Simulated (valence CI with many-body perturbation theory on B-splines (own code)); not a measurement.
# Energy levels of Bh XXV

Level of theory: valence CI with perturbative core correlation (CI+MBPT): five valence electrons over a frozen Dirac-Fock core [Xe] 4f14 5d10, a basis of 7 s, 7 p, 7 d, 7 f, 4 g, 2 h functions for each j, with the one-electron correlation potential Σ1 (screened to all orders), the two-electron term Σ2, the three-electron term Σ3, Breit, model QED; selected single and double excitations, second order for the rest, scaled by the run's own slope (own B-spline code, finite nucleus).

No measured levels were compared; by estimate terms of the open shell hold to a few per cent of their energy, and close levels can change places; configurations with another count of f electrons can be misplaced by thousands of cm⁻¹. Among the levels kept, up to 1000 cm⁻¹ of a level comes from second order outside the variational space, and about a tenth of that is noise between levels of different J, which matters for small intervals. The start configuration was taken from a lighter ion of the sequence.

Levels 1 to 45 of 207, with energies above the lowest level, (5f5/2^3 6s^2) J=9/2. "Leading %" is the weight of the configuration and term that name the level; weights of strongly mixed levels are sums over their largest components and can fall short. In the jj column 3d3/2^4 stands for four electrons in 3d with j = 3/2. Lifetimes count E1, E2, E3, M1 and M2 decay at the calculated energies, and are blank where another channel may lead or the interval is too uncertain; long ones can be off by a factor of two.

```tsv
No.	Configuration	Term	J	E (eV)	Leading %	Leading jj	Lifetime	g
1	5f3 6s2	4I°	9/2	0.000	65	5f5/2^3 6s^2 (94 %)		0.801
2	5f3 6s2	2D°	3/2	2.788	40	5f5/2^3 6s^2 (94 %)		0.779
3	5f3 6s2	4G°	5/2	4.594	47	5f5/2^3 6s^2 (90 %)	209 ms	0.783
4	5f3 6s2	4I°	11/2	4.991	88	5f5/2^2 5f7/2 6s^2 (97 %)	483 μs	0.977
5	5f3 6s2	2G°	9/2	6.669	35	5f5/2^2 5f7/2 6s^2 (94 %)	706 μs	1.005
6	5f3 6s2	4I°	13/2	7.472	48	5f5/2^2 5f7/2 6s^2 (84 %)	5.73 ms	1.027
7	5f3 6s2	4F°	5/2	7.548	65	5f5/2^2 5f7/2 6s^2 (96 %)	943 μs	0.982
8	5f4 6s	6I	7/2	7.554	60	5f5/2^4 6s (80 %)	9.25 ms	0.558
9	5f3 6s2	4S°	3/2	7.578	40	5f5/2^2 5f7/2 6s^2 (96 %)	1.06 ms	1.324
10	5f3 6s2	2G°	7/2	7.840	50	5f5/2^2 5f7/2 6s^2 (97 %)	2.93 ms	1.001
11	5f3 6s2	4G°	7/2	8.906	59	5f5/2^2 5f7/2 6s^2 (92 %)	817 μs	1.068
12	5f3 6s2	2K°	15/2	8.982	43	5f5/2^2 5f7/2 6s^2 (87 %)	48.1 ms	1.049
13	5f4 6s	6I	9/2	9.032	42	5f5/2^4 6s (74 %)	127 μs	0.909
14	5f3 6s2	4D°	1/2	9.930	60	5f5/2^2 5f7/2 6s^2 (97 %)	894 μs	0.257
15	5f3 6s2	4D°	5/2	9.933	40	5f5/2^2 5f7/2 6s^2 (94 %)	755 μs	1.122
16	5f3 6s2	4D°	3/2	9.940	44	5f5/2^2 5f7/2 6s^2 (91 %)	1.87 ms	1.061
17	5f3 6s2	2H°	11/2	10.076	41	5f5/2^2 5f7/2 6s^2 (92 %)	5.51 ms	1.054
18	5f4 6s	4F	3/2	10.432	39	5f5/2^4 6s (90 %)	11.3 μs	0.581
19	5f3 6s2	2H°	9/2	10.776	29	5f5/2^2 5f7/2 6s^2 (74 %)	3.95 ms	1.111
20	5f4 6s	4F	5/2	10.931	23	5f5/2^4 6s (87 %)	7.90 μs	1.178
21	5f3 6s2	4I°	13/2	11.506	50	5f5/2 5f7/2^2 6s^2 (86 %)	289 μs	1.027
22	5f4 6s	6I	11/2	12.285	71	5f5/2^3 5f7/2 6s (82 %)	512 μs	1.039
23	5f4 6s	6I	9/2	12.861	41	5f5/2^3 5f7/2 6s (66 %)	17.8 μs	0.949
24	5f3 6s2	2H°	9/2	12.870	40	5f5/2 5f7/2^2 6s^2 (93 %)	309 μs	1.074
25	5f3 6s2	4F°	7/2	13.198	45	5f5/2 5f7/2^2 6s^2 (94 %)	363 μs	1.068
26	5f3 6s2	4I°	15/2	13.206	51	5f5/2 5f7/2^2 6s^2 (74 %)	626 μs	1.075
27	5f4 6s	6F	1/2	13.346	71	5f5/2^3 5f7/2 6s (93 %)	52.3 μs	-0.437
28	5f3 6s2	2H°	11/2	13.464	68	5f5/2 5f7/2^2 6s^2 (88 %)	547 μs	1.083
29	5f3 6s2	4S°	3/2	13.665	34	5f5/2 5f7/2^2 6s^2 (94 %)	321 μs	1.259
30	5f4 6s	4G	7/2	13.785	28	5f5/2^3 5f7/2 6s (82 %)	23.7 μs	0.971
31	5f4 6s	6F	3/2	13.991	40	5f5/2^3 5f7/2 6s (91 %)	20.5 μs	0.723
32	5f4 6s	6I	13/2	14.003	50	5f5/2^3 5f7/2 6s (72 %)	827 μs	1.073
33	5f4 6s	6G	5/2	14.346	44	5f5/2^3 5f7/2 6s (93 %)	12.0 μs	0.904
34	5f3 6s2	4D°	7/2	14.594	70	5f5/2^2 5f7/2 6s^2 (52 %)	705 μs	1.312
35	5f3 6s2	2D°	5/2	14.597	70	5f5/2 5f7/2^2 6s^2 (95 %)	504 μs	1.181
36	5f3 6s2	2H°	9/2	14.830	47	5f5/2 5f7/2^2 6s^2 (85 %)	429 μs	1.066
37	5f4 6s	4K	15/2	14.856	33	5f5/2^3 5f7/2 6s (81 %)	1.64 ms	1.078
38	5f4 6s	6F	7/2	14.880	39	5f5/2^3 5f7/2 6s (87 %)	20.7 μs	1.279
39	5f4 6s	4I	9/2	14.924	44	5f5/2^3 5f7/2 6s (95 %)	52.8 μs	1.008
40	5f4 6s	6S	5/2	15.131	32	5f5/2^3 5f7/2 6s (85 %)	62.7 μs	1.535
41	5f3 6s2	2P°	1/2	15.263	60	5f5/2 5f7/2^2 6s^2 (97 %)	318 μs	0.401
42	5f4 6s	4P	1/2	15.264	43	5f5/2^4 6s (81 %)	50.9 μs	2.684
43	5f4 6s	4K	11/2	15.296	48	5f5/2^3 5f7/2 6s (91 %)	45.8 μs	0.900
44	5f3 6s2	4G°	11/2	15.328	40	5f5/2 5f7/2^2 6s^2 (93 %)	676 μs	1.107
45	5f4 6s	4K	17/2	15.647	31	5f5/2^3 5f7/2 6s (83 %)	100 μs	1.111
```

Where two levels of one J and parity lie close, their mixing, g and order are uncertain.

The ionisation energy to 5f2 6s2 3H_4 of the next ion comes out as 592.27 eV. All 207 levels together are meant to be complete up to 30.463 eV.

The run behind this took 31 min (wall time) on one thread of Intel Xeon at 2.3 GHz. The host was shared, so the time is rough.
